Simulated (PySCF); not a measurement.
A survey of ¹⁷O NMR shifts

Theoretical values (PySCF 2.14): PBE0/pcSseg-1 with gauge-including orbitals, structure optimised with GFN2-xTB. In vacuum, one conformer, non-relativistic Hamiltonian, rapidly exchanging positions averaged.

Shieldings were converted by a linear fit to measured shifts: ¹⁷O (scatter 10.7 ppm rms, 12.2 ppm with the 3 outliers that the fit left out vs liquid water, solution or neat liquid). Occasional misses reach two or three times the rms, and more in compound classes unlike the fitted ones.

(1) Give the ¹⁷O shifts of `CCS[C@@H]1C[Si@@H]1C(C)=O`, `NC(=O)[SiH2]O[SiH3]`, `O=C(O)C#C[SiH2]N([SiH3])[SiH3]`, `C=C[Si@@](O)(C=O)[SiH2]C#N`, `N[Si@H](C=O)O[SiH3]`, `C1CC1[C@@H]1CO[SiH2]S1`, `N[SiH2]OC(=O)[SiH3]`.

(2) Match the shifts 745.3, -2.9, -47.1 ppm to `CO[SiH2]SC1=CCC1`, `CCS[C@@H]1C[Si@@H]1C(C)=O`, `C=CC[C@@H]1CO[SiH2]S1`.

## Answers

(1) 
| compound | environment | δ (ppm) |
| --- | --- | --- |
| CCS[C@@H]1C[Si@@H]1C(C)=O | carbonyl oxygen | 744.9 |
| [NH2:1][C:2](=[O:3])[SiH2:4][O:5][SiH3:6] | O3: amide-type carbonyl oxygen | 406.3 |
| [NH2:1][C:2](=[O:3])[SiH2:4][O:5][SiH3:6] | O5: oxygen bonded to 2 Si | -33.8 |
| [O:1]=[C:2]([OH:3])[C:4]#[C:5][SiH2:6][N:7]([SiH3:8])[SiH3:9] | O1: carbonyl oxygen | 385.7 |
| [O:1]=[C:2]([OH:3])[C:4]#[C:5][SiH2:6][N:7]([SiH3:8])[SiH3:9] | O3: acid hydroxyl oxygen | 160.0 |
| [CH2:1]=[CH:2][Si@@:3]([OH:4])([CH:5]=[O:6])[SiH2:7][C:8]#[N:9] | O6: carbonyl oxygen | 797.7 |
| [CH2:1]=[CH:2][Si@@:3]([OH:4])([CH:5]=[O:6])[SiH2:7][C:8]#[N:9] | O4: oxygen bonded to Si, H | -34.1 |
| [NH2:1][Si@H:2]([CH:3]=[O:4])[O:5][SiH3:6] | O4: carbonyl oxygen | 806.6 |
| [NH2:1][Si@H:2]([CH:3]=[O:4])[O:5][SiH3:6] | O5: oxygen bonded to 2 Si | -16.3 |
| C1CC1[C@@H]1CO[SiH2]S1 | oxygen bonded to C, Si, in a 5-membered ring | -10.0 |
| [NH2:1][SiH2:2][O:3][C:4](=[O:5])[SiH3:6] | O5: carbonyl oxygen | 460.9 |
| [NH2:1][SiH2:2][O:3][C:4](=[O:5])[SiH3:6] | O3: oxygen bonded to C, Si | 185.8 |

(2) 745.3: CCS[C@@H]1C[Si@@H]1C(C)=O (carbonyl oxygen); -2.9: C=CC[C@@H]1CO[SiH2]S1 (oxygen bonded to C, Si, in a 5-membered ring); -47.1: CO[SiH2]SC1=CCC1 (oxygen bonded to C, Si).

In solution the two oxygens of a carboxylic acid give one averaged line by proton exchange, and hydrogen bonding shields acid and N–H amide carbonyl oxygens by tens of ppm; neither is in these numbers.

Timing: 10 timed runs behind this (PBE0/pcSseg-1 NMR shielding; inputs of 13 to 21 atoms) needed 29 to 95 s of wall time each (median 50 s), on one thread of various AMD EPYC and Arm Neoverse processors. The hosts were shared with other jobs.
